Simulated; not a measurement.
Valence configurations of the actinium ion Ac2+ (all share [Rn]). Calculated with a radial shooting solver on a logarithmic mesh with Libxc functionals: Dirac Kohn-Sham, PBE, spin-unpolarised, spherical densities, finite nucleus; open shells fill j = l - 1/2 first; Fermi nuclear charge, rms radius 5.6697 fm. Energies are relative to 7s1; eigenvalues in eV.

7s1: E (eV) 0.000; e(7s1/2) -14.631
5f1: E (eV) 2.178; e(5f5/2) -9.957
6d1: E (eV) 0.134; e(6d3/2) -13.579
7p1: E (eV) 3.563; e(7p1/2) -11.554
5f0.5 7s0.5: E (eV) 0.804; e(5f5/2) -11.680; e(7s1/2) -13.892
5f0.5 7p0.5: E (eV) 2.507; e(5f5/2) -12.082; e(7p1/2) -10.737
5f0.5 6d0.5: E (eV) 1.007; e(5f5/2) -10.987; e(6d3/2) -13.048
6d0.5 7s0.5: E (eV) 0.036; e(6d3/2) -14.094; e(7s1/2) -14.227
6d0.5 7p0.5: E (eV) 1.784; e(6d3/2) -14.408; e(7p1/2) -10.973
7s0.5 7p0.5: E (eV) 1.780; e(7p1/2) -11.312; e(7s1/2) -14.876

NIST lists [Rn] 7s1 as the ground configuration; this level of theory agrees among the configurations tried. The energies are those of spherical spin-averaged densities, not of single terms.

Run times: 10 timed runs behind this needed 0.24 to 0.28 s of wall time each (median 0.26 s), on one thread (processor not recorded).
